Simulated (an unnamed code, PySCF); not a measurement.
The unnamed-code input:
Unnamed-code input:
```yaml
crystal:
  periodic: [false, false, false]
  atoms:
    - {symbol: B, position_ang: [-0.00000000, -0.00000000, -0.64034444]}
    - {symbol: F, position_ang: [0.00000000, 0.00000000, 0.55728829]}
    - {symbol: H, position_ang: [-0.00000000, -0.00000000, -1.81387242]}
basis:
  gaussian:
    orbitals: def2-SVPD
total_charge: 1
magnetization: {spin_polarized: false}
correlation: {method: ccsd_t, electrons: outside_noble_gas}
accuracy: high
```

Question: Convert this to an input for PySCF.

Answer: Several could match; the one computed here: 
```python
from pyscf import gto, scf, cc

mol = gto.Mole()
mol.atom = '''
    B    -0.000000   -0.000000   -0.640344
    F     0.000000    0.000000    0.557288
    H    -0.000000   -0.000000   -1.813872
'''
mol.basis = 'def2-svpd'
mol.charge = 1
mol.spin = 0
mol.verbose = 4
mol.build()

mf = scf.RHF(mol)
mf.kernel()

mycc = cc.CCSD(mf, frozen=2)
mycc.kernel()
et = mycc.ccsd_t()
print('E(CCSD(T)) = %.10f' % (mycc.e_tot + et))
```

Both were run: the unnamed code gave -124.576249 Eh and PySCF -124.576249 Eh, 0.000 mEh apart.
